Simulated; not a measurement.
Cl IV, 14 electrons, occupied as [Ne] 3s2 3p2. Calculated with a radial shooting solver on a logarithmic mesh with Libxc functionals: scalar-relativistic Kohn-Sham, PBE, spin-polarised, spherical densities, finite nucleus; open shells are filled with parallel spins first; Fermi nuclear charge, rms radius 3.3654 fm.

Local quantities along the radius. ELF = 1/(1 + alpha^2) is the electron localisation function; alpha = (tau - tau_W)/tau_unif compares the Pauli kinetic energy density with that of the uniform gas (summed over spins). tau is taken from the large components.

```
   r/bohr * ELF (the largest magnitude, 1, reaches the edge; | marks zero)
 0.004207 |                                                      *
 0.005348 |                                                      *
 0.006798 |                                                      *
 0.008573 |                                                      *
   0.0109 |                                                      *
  0.01374 |                                                      *
  0.01747 |                                                      *
  0.02204 |                                                      *
  0.02801 |                                                      *
  0.03561 |                                                      *
  0.04491 |                                                      *
  0.05709 |                                                     *
    0.072 |                                                   *
  0.09153 |                                         *
   0.1164 |                      *
   0.1467 |            *
   0.1865 |                *
   0.2352 |                                *
   0.2991 |                                           *
   0.3802 |                                               *
   0.4794 |                                            *
   0.6095 |                          *
   0.7686 |      *
   0.9771 |            *
    1.232 |                                          *
    1.567 |                                                *
    1.991 |                                            *
    2.511 |                            *
    3.193 |     *
    4.026 *
    5.119 *
```

On this mesh the ELF has minima near r = 0.15, 0.87 bohr, which separate the shells, and maxima near 0.38 (0.86), 1.6 (0.89).

Cost: the run behind this took 0.09 s on one thread (processor not recorded).
